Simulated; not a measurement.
Results at the PBE0-D4/def2-TZVP geometry: HOMO energy (ωB97M-V/def2-TZVPP) -10.20 eV; LUMO energy (PBE/def2-TZVPP) -3.52 eV; size of the dipole moment (B3LYP/def2-TZVPP) 1.69 D.

Each molecule was computed in one conformer, which needn't be the lowest.

(1) Which molecule gave them?
A. `BN=CSC`
B. `[SiH3][SiH]1[O][AlH]1`
C. `BC(C)(F)[SiH3]`
D. `B[SiH](F)CC`

Results:

(1) D. The others give `[SiH3][SiH]1[O][AlH]1`: -8.18, -2.34, 1.66; `BN=CSC`: -9.06, -1.57, 1.64; `BC(C)(F)[SiH3]`: -10.05, -2.27, 1.74.

B3LYP here is the variant with VWN-RPA as its local correlation; programs differ in this.

Wall times of runs on species here: PBE0-D4/def2-TZVP vibrational analysis (2 runs), 74 s to 2.3 min each. They ran on 2 to 4 threads of AMD EPYC 9R45 or Arm Neoverse V2. Shared hosts; development build.
